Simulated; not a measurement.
Species: the titanium ion Ti2+. Configuration: [Ar] 3d2.

Method: non-relativistic Kohn-Sham, revTPSS, spin-polarised, spherical densities, point nucleus; open shells are filled with parallel spins first; meta-GGA in the generalised Kohn-Sham scheme; computed with a radial shooting solver on a logarithmic mesh with Libxc functionals.

Energy parts (Ry):
total: -1696.66084
kinetic: 1695.12565
electron-nucleus: -3995.43836
Hartree: 686.36646
exchange-correlation: -82.71460

Orbitals (lengths in bohr, moments of r in powers of bohr):
orbital,occ.,eigenvalue (Ry),<r^2>
1s up,1,-357.6283,0.006593
1s down,1,-357.6292,0.006593
2s up,1,-40.39542,0.1264
2s down,1,-40.35672,0.1262
2p up,3,-33.80000,0.1045
2p down,3,-33.76621,0.1042
3s up,1,-5.82389,1.185
3s down,1,-5.68495,1.185
3p up,3,-4.09093,1.385
3p down,3,-3.94301,1.391
3d up,2,-1.48594,2.519
3d down,0,-1.33971,2.684
4s up,0,-1.21693,9.940
4p up,0,-0.89657,13.91

The highest occupied level is 3d up at -20.217 eV. The density falls to 0.001 e/bohr^3 at r = 3.12 bohr. Spin moment in Bohr magnetons: 2. The spin density at the nucleus is -0.4688 e/bohr^3 (1s -0.0136, 2s -0.5178, 3s 0.0626), a Fermi contact field of -24.6 T.

Time and hardware: the run behind this took 0.2 s (wall time) on one thread of Arm Neoverse N1. The host was shared with other jobs.
